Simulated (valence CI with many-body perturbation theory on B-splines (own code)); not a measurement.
## Es17+: magnetic and hyperfine properties of the levels

Computed by relativistic CI+MBPT: four valence electrons over a frozen Dirac-Fock core [Xe] 4f14 5d10, a basis of 7 s, 7 p, 7 d, 7 f, 4 g, 2 h functions for each j, with the one-electron correlation potential Σ1 (screened to all orders), the two-electron term Σ2, the three-electron term Σ3, Breit, model QED; selected single and double excitations, second order for the rest, scaled by the run's own slope (own B-spline code, finite nucleus).

No measured levels were compared; by estimate terms of the open shell hold to a few per cent of their energy, and close levels can change places; configurations with another count of f electrons can be misplaced by thousands of cm⁻¹.

A/g_I is the dipole constant over the nuclear g factor μ/I (μ in nuclear magnetons, uniformly magnetised nucleus), B/Q the quadrupole constant per barn. Both hold the static response of the core; the bare values leave it out. Large factors of s and p1/2 electrons are usually good to 5 to 10 %; those of open d and f shells near neutrality can be off by tens of per cent, and small factors of p3/2, d and f electrons come from cancelling terms and can be off by a factor of two or in sign, in half-filled shells by more. B is blank for J = 1/2, where it vanishes, and for nearly pure S terms. Energies count from the lowest level. Levels with J = 0 are left out.

Levels are named by their leading jj configuration (3d3/2^4 stands for four electrons in 3d with j = 3/2), which in mixed levels can hold well under half, so a name can repeat and another be missing. Letters in brackets count levels of one name in rising energy.

| Level | E (cm⁻¹) | g | A/g_I (MHz) | A/g_I bare | B/Q (MHz/b) | B/Q bare |
| --- | --- | --- | --- | --- | --- | --- |
| (5f5/2^2 6s^2) J=4 | 0.0 | 0.836 | 1850 | 2010 | 3080 | 2320 |
| (5f5/2^2 6s^2) J=2 | 7869 | 0.759 | -1020 | -1010 | -1570 | -1080 |
| (5f5/2 5f7/2 6s^2) J=5 | 21098 | 1.032 | 1390 | 1720 | 3740 | 2640 |
| (5f5/2 6s^2 6p1/2) J=3 | 22621 | 0.865 | 29700 | 28300 | 1100 | 535 |
| (5f5/2 5f7/2 6s^2) J=4 | 25244 | 1.066 | 3160 | 3450 | 560 | 359 |
| (5f5/2 5f7/2 6s^2) J=3 | 27472 | 1.048 | 6000 | 6100 | -183 | -107 |
| (5f5/2 6s^2 6p1/2) J=2 | 34171 | 0.846 | -24800 | -23200 | 864 | 359 |
| (5f5/2 5f7/2 6s^2) J=6 | 36411 | 1.131 | 1230 | 1780 | 5170 | 3530 |
| (5f5/2 5f7/2 6s^2) J=2 | 43739 | 1.173 | -1490 | -742 | -1730 | -1440 |
| (5f7/2^2 6s^2) J=4 | 49790 | 1.157 | 3770 | 4090 | 256 | 236 |
| (5f5/2 5f7/2 6s^2) J=1 | 50048 | 1.500 | 584 | 1140 | 1250 | 886 |
| (5f7/2 6s^2 6p1/2) J=3 | 51584 | 1.187 | -22900 | -21100 | 1420 | 381 |
| (5f7/2^2 6s^2) J=6 | 56033 | 1.033 | 1380 | 1540 | 7280 | 5240 |
| (5f7/2 6s^2 6p1/2) J=4 | 58159 | 1.075 | 21500 | 20600 | -358 | -1250 |
| (5f7/2^2 6s^2) J=2 | 68464 | 1.255 | 638 | 1450 | -2700 | -1880 |
| (5f5/2^3 6s) J=4 | 200350 | 0.643 | -54000 | -51200 | 768 | 736 |
| (5f5/2^3 6s) J=5 | 208330 | 0.927 | 30100 | 28500 | 543 | 442 |
| (5f5/2^2 6s 6p1/2) J=4 [a] | 214810 | 0.708 | -29500 | -27700 | 3350 | 2430 |
| (5f5/2^3 6s) J=1 | 217280 | 0.296 | -147000 | -139000 | -186 | -215 |
| (5f5/2^3 6s) J=2 [a] | 218290 | 1.063 | 72000 | 68200 | -822 | -685 |
| (5f5/2^2 5f7/2 6s) J=6 [a] | 221670 | 1.072 | 31200 | 29800 | 1180 | 770 |
| (5f5/2^3 6s) J=2 [b] | 222580 | 0.638 | -36900 | -35000 | 2610 | 2170 |
| (5f5/2^2 5f7/2 6s) J=5 [a] | 228790 | 1.016 | 11500 | 11300 | -297 | -296 |
| (5f5/2^2 6s 6p1/2) J=5 | 230450 | 0.963 | 51100 | 48400 | -1690 | -2210 |
| (5f5/2^3 6s) J=3 | 230530 | 1.002 | 60000 | 56800 | 299 | 129 |
| (5f5/2^2 5f7/2 6s) J=2 [a] | 231060 | 1.397 | 66400 | 63700 | -480 | -429 |
| (5f5/2^2 5f7/2 6s) J=3 [a] | 231930 | 1.171 | 39200 | 37600 | -1600 | -1400 |
| (5f5/2^2 5f7/2 6s) J=4 [a] | 232540 | 1.029 | -11200 | -9940 | -1460 | -1250 |
| (5f5/2 5f7/2^2 6s) J=7 [a] | 232660 | 1.154 | 33800 | 32600 | 2060 | 1290 |
| (5f5/2^2 5f7/2 6s) J=2 [b] | 234930 | 0.605 | -38900 | -37200 | -671 | -241 |
| (5f5/2^2 6s 6p1/2) J=3 | 238060 | 0.670 | -91600 | -86300 | -2200 | -2480 |
| (5f5/2^2 5f7/2 6s) J=5 [b] | 238380 | 1.047 | 30600 | 29200 | -656 | -606 |
| (5f5/2^2 6s 6p1/2) J=4 [b] | 240230 | 1.055 | 30600 | 29200 | 3520 | 2760 |
| (5f5/2^2 5f7/2 6s) J=1 [a] | 241960 | 0.715 | -127000 | -120000 | -786 | -541 |
| (5f5/2^2 5f7/2 6s) J=4 [b] | 242070 | 1.098 | 31900 | 30600 | 2720 | 2290 |
| (5f5/2 5f7/2^2 6s) J=8 [a] | 242140 | 1.206 | 37000 | 35800 | 3060 | 1910 |
| (5f5/2^2 5f7/2 6s) J=2 [c] | 242750 | 1.170 | 43800 | 41800 | 733 | 758 |

Run time: the run behind this needed 5.1 min of wall time on one thread of Intel Xeon at 2.3 GHz. The host was shared, so the time is rough.
